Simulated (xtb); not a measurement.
H3Si2, charge +1, singlet, at a GFN2-xTB geometry (a state made from the parent by changing its charge); GFN2-xTB (xtb).

Input for xtb:
```
$ xtb mol.xyz --gfn 2 --chrg 1 --hess --json

# file mol.xyz
5

Si     1.36772088    -0.02471399    -0.02393030
Si    -1.05300966     0.01902733     0.01842396
H     -1.44822553     1.41063739    -0.23624940
H     -1.45380218    -0.43904159     1.35527507
H     -1.50392935    -0.89198248    -1.04193694
```

The log (banner, timings and long lists left out):

```
   ID    Z sym.   atoms
    1   14 Si     1, 2
    2    1 H      3-5

           -------------------------------------------------
          |                Calculation Setup                |
           -------------------------------------------------

           -------------------------------------------------
          |                 G F N 2 - x T B                 |
           -------------------------------------------------

          ...................................................
          :                      SETUP                      :
          :.................................................:
          :  # basis functions                  23          :
          :  # atomic orbitals                  21          :
          :  # shells                            9          :
          :  # electrons                        10          :
          :  max. iterations                   250          :
          :  Hamiltonian                  GFN2-xTB          :
          :  restarted?                      false          :
          :  GBSA solvation                  false          :
          :  PC potential                    false          :
          :  electronic temp.          300.0000000     K    :
          :  accuracy                    1.0000000          :
          :  -> integral cutoff          0.2500000E+02      :
          :  -> integral neglect         0.1000000E-07      :
          :  -> SCF convergence          0.1000000E-05 Eh   :
          :  -> wf. convergence          0.1000000E-03 e    :
          :  Broyden damping             0.4000000          :
          :  net charge                          1          :
          :  unpaired electrons                  0          :
          ...................................................

 iter      E             dE          RMSdq      gap      omega  full diag
   1     -4.4884307 -0.448843E+01  0.186E+01    1.03       0.0  T
   2     -4.5185513 -0.301206E-01  0.131E+01    1.06       1.0  T
   3     -4.4799171  0.386342E-01  0.470E+00    1.09       1.0  T
   4     -4.4534817  0.264354E-01  0.863E+00    2.00       1.0  T
   5     -4.5168428 -0.633612E-01  0.195E+00    1.60       1.0  T
   6     -4.5234754 -0.663259E-02  0.647E-01    1.49       1.0  T
   7     -4.5246302 -0.115475E-02  0.256E-01    1.46       1.0  T
   8     -4.5249606 -0.330457E-03  0.190E-01    1.43       1.0  T
   9     -4.5249612 -0.503858E-06  0.309E-02    1.44       1.4  T
  10     -4.5249620 -0.851917E-06  0.128E-02    1.44       3.5  T
  11     -4.5249622 -0.148181E-06  0.515E-03    1.44       8.7  T
  12     -4.5249622 -0.514469E-07  0.337E-03    1.44      13.3  T
  13     -4.5249622 -0.299857E-07  0.221E-04    1.44     202.4  T
  14     -4.5249622 -0.145937E-10  0.645E-05    1.44     693.9  T

   *** convergence criteria satisfied after 14 iterations ***

         :::::::::::::::::::::::::::::::::::::::::::::::::::::
         ::                     SUMMARY                     ::
         :::::::::::::::::::::::::::::::::::::::::::::::::::::
         :: total energy              -4.495305992703 Eh    ::
         :: gradient norm              0.000051322774 Eh/a0 ::
         :: HOMO-LUMO gap              1.438656563821 eV    ::
         ::.................................................::
         :: SCC energy                -4.524961963079 Eh    ::
         :: -> isotropic ES            0.107718749097 Eh    ::
         :: -> anisotropic ES         -0.009008532455 Eh    ::
         :: -> anisotropic XC         -0.018179317066 Eh    ::
         :: -> dispersion             -0.001987917982 Eh    ::
         :: repulsion energy           0.029655970376 Eh    ::
         :: add. restraining           0.000000000000 Eh    ::
         :: total charge               0.999999999998 e     ::
         :::::::::::::::::::::::::::::::::::::::::::::::::::::

           -------------------------------------------------
          |                Numerical Hessian                |
[...]
   1: 19.72   2: 24.40   3: 27.73   4: 26.92   5: 26.00   6:  6.57   7:  3.18   8:  3.18
   9: 27.90  10:  2.40  11:  2.02  12:  2.02  13:  1.18  14:  2.18  15:  2.18
 IR intensities (km·mol⁻¹)
   1:  3.58   2:  6.86   3: 13.22   4: 10.39   5: 14.45   6:  1.68   7: 23.25   8: 23.42
   9:  3.27  10:444.85  11:122.81  12:122.87  13:  1.98  14:161.23  15:160.39
 Raman intensities (Ä⁴*amu⁻¹)
   1:  0.00   2:  0.00   3:  0.00   4:  0.00   5:  0.00   6:  0.00   7:  0.00   8:  0.00
   9:  0.00  10:  0.00  11:  0.00  12:  0.00  13:  0.00  14:  0.00  15:  0.00
 output can be read by thermo (or use thermo option).
 writing <g98.out> molden fake output.
 recommended (thermochemical) frequency scaling factor: 1.0
           -------------------------------------------------
          |             Thermodynamic Functions             |
Molecule has the following symmetry elements: (C3) 3*(sigma)
It seems to be the C3v point group
           -------------------------------------------------

c3v symmetry found (for desy threshold:  0.10E+00) used in thermo

          ...................................................
          :                      SETUP                      :
          :.................................................:
          :  # frequencies                           9      :
          :  # imaginary freq.                       0      :
          :  linear?                             false      :
          :  only rotor calc.                    false      :
          :  symmetry                              c3v      :
          :  rotational number                       3      :
          :  scaling factor                  1.0000000      :
          :  rotor cutoff                   50.0000000 cm⁻¹ :
          :  imag. cutoff                  -20.0000000 cm⁻¹ :
          :.................................................:

    mode    ω/cm⁻¹     T·S(HO)/kcal·mol⁻¹    T·S(FR)/kcal·mol⁻¹   T·S(vib)
   ------------------------------------------------------------------------
   ------------------------------------------------------------------------

   temp. (K)  partition function   enthalpy   heat capacity  entropy
                                   cal/mol     cal/K/mol   cal/K/mol   J/K/mol
 298.15  VIB   2.39                  976.621      7.400      5.007
         ROT  0.580E+04              888.752      2.981     20.201
         INT  0.139E+05             1865.373     10.381     25.208
         TR   0.441E+27             1481.254      4.968     38.138
         TOT                        3346.6270    15.3492    63.3457   265.0382

       T/K    H(0)-H(T)+PV         H(T)/Eh          T*S/Eh         G(T)/Eh
   ------------------------------------------------------------------------
    298.15    0.533319E-02    0.275922E-01    0.300976E-01   -0.250534E-02
   ------------------------------------------------------------------------

         :::::::::::::::::::::::::::::::::::::::::::::::::::::
         ::                  THERMODYNAMIC                  ::
         :::::::::::::::::::::::::::::::::::::::::::::::::::::
         :: total free energy          -4.497811330342 Eh   ::
         ::.................................................::
         :: total energy               -4.495305992706 Eh   ::
         :: zero point energy           0.022259040350 Eh   ::
         :: G(RRHO) w/o ZPVE           -0.024764377986 Eh   ::
         :: G(RRHO) contrib.           -0.002505337636 Eh   ::
         :::::::::::::::::::::::::::::::::::::::::::::::::::::

           -------------------------------------------------
          | TOTAL ENERGY               -4.495305992706 Eh   |
          | TOTAL ENTHALPY             -4.467713762714 Eh   |
          | TOTAL FREE ENERGY          -4.497811330342 Eh   |
          | GRADIENT NORM               0.000051522884 Eh/α |
          | HOMO-LUMO GAP               1.438655005079 eV   |
           -------------------------------------------------

normal termination of xtb
```
